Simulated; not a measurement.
`[F][Ga]([F])[F]` + `C[SeH]` → `C[Se][Ga]([F])[F]` + H–F at 600 K and 1 bar (ligand exchange at a Ga–F bond).

Calculated with an electronic-structure code (gas phase, PBE0-D4/def2-TZVP geometries, no zero-point term in ΔE). CCSD(T)/CBS adds triple-zeta CCSD(T) − MP2 to the extrapolated MP2 energy (def2 sets, frozen cores). This one scheme is used for every species. For Ga, Se outer-core shells are correlated without core-valence functions, which leaves a few kJ/mol of doubt a bond. Scalar relativity is left out up to krypton. Each species was taken in one conformer, which may not be the lowest.

```csv
species,CCSD(T)/CBS energy (Eh),H − E (kJ/mol),S (J/(mol·K))
`[F][Ga]([F])[F]`,-2223.43412,53.8,343.2
`C[SeH]`,-2441.15625,149.5,312.9
`C[Se][Ga]([F])[F]`,-4564.21286,171.1,481.7
H–F,-100.39570,42.3,194.0
```

H − E and S are ideal-gas, rigid-rotor, harmonic terms from PBE0-D4/def2-TZVP, for one conformer and one mirror image of each species. 1 Eh = 2625.50 kJ/mol, R = 8.31446 J/(mol·K).

Task: By hand: ΔE, ΔH, ΔS and ΔG.

Result: ΔE = (-4564.21286) + (-100.39570) − (-2223.43412) − (-2441.15625) = -0.01819 Eh = -47.8 kJ/mol. Δ(H − E) = 171.1 + 42.3 − 53.8 − 149.5 = 10.1, so ΔH = -37.7 kJ/mol. ΔS = 481.7 + 194.0 − 343.2 − 312.9 = 19.6 J/(mol·K). ΔG = -37.7 − 600 × (19.6)/1000 = -49.5 kJ/mol.

Task: By hand: the equilibrium constant, and the temperature at which ΔG would vanish if ΔH and ΔS stayed fixed.

Result: log₁₀ K = −ΔG/(RT ln 10) = 4.3. ΔH and −TΔS have one sign here, so there is no such temperature.

ΔH outweighs TΔS. A doubt of 5 kJ/mol in ΔE shifts log₁₀ K by 0.4 here. Other conformers and mirror images would add mixing entropy, several J/(mol·K) or more a flexible species. Modes under 60 cm⁻¹, often nearly free rotors, make the harmonic entropy too high. These are equilibria of isolated gas molecules and say nothing of rates. Largest T1 diagnostic: 0.015 (customary marks: 0.02 for closed shells, 0.045 for open ones).

Wall-clock times of runs on species here (2 to 8 atoms): PBE0-D4/def2-TZVP relaxation (4 runs), 0.76 to 43 s each; PBE0-D4/def2-TZVP vibrational analysis (4 runs), 1.2 s to 3 min each. They ran on 2 to 4 threads of Arm Neoverse V1 or Arm Neoverse V2 (where recorded). Some hosts were shared, and the program was a development build.
